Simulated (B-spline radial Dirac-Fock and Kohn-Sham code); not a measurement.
X-ray scattering factor of Pu¹⁵⁺

System: the Pu¹⁵⁺ ion in the configuration [Xe] 4f14 5d10 6s1.

Method: configuration-average Dirac-Fock orbitals. Computed with a radial B-spline solver. f₀ is the Fourier transform of the spherical electron density, S the Waller-Hartree incoherent function, and s = sin θ/λ. The electron scattering factor follows from the Mott-Bethe formula f_e = 0.023934 Å⁻¹·(Z − f₀)/s².

| s (Å⁻¹) | f₀ | S | f_e (Å) |
| --- | --- | --- | --- |
| 0 | 79.000 | 0.000 | – |
| 0.03 | 78.883 | 0.108 | 402.019 |
| 0.04 | 78.792 | 0.192 | 227.496 |
| 0.05 | 78.675 | 0.299 | 146.714 |
| 0.07 | 78.366 | 0.579 | 76.363 |
| 0.09 | 77.959 | 0.942 | 47.399 |
| 0.11 | 77.456 | 1.381 | 32.725 |
| 0.14 | 76.533 | 2.161 | 21.329 |
| 0.18 | 75.016 | 3.377 | 14.024 |
| 0.22 | 73.216 | 4.727 | 10.278 |
| 0.28 | 70.104 | 6.870 | 7.295 |
| 0.36 | 65.480 | 9.758 | 5.267 |
| 0.46 | 59.496 | 13.281 | 3.903 |
| 0.58 | 52.753 | 17.362 | 2.935 |
| 0.74 | 45.223 | 22.511 | 2.132 |
| 0.94 | 38.114 | 28.339 | 1.514 |
| 1.19 | 31.546 | 34.354 | 1.056 |
| 1.51 | 25.074 | 40.154 | 0.724 |
| 1.91 | 19.269 | 45.930 | 0.490 |
| 2.43 | 15.057 | 52.201 | 0.320 |
| 3.08 | 12.318 | 58.290 | 0.206 |
| 3.92 | 9.455 | 63.446 | 0.132 |
| 4.97 | 6.713 | 67.458 | 0.085 |

f₀ starts at the number of electrons, 79, and has fallen to half at s ≈ 0.90 Å⁻¹. The sum of ⟨r²⟩ over the electrons is 17.71 bohr². For an ion f_e diverges as s goes to zero, because of the net charge.
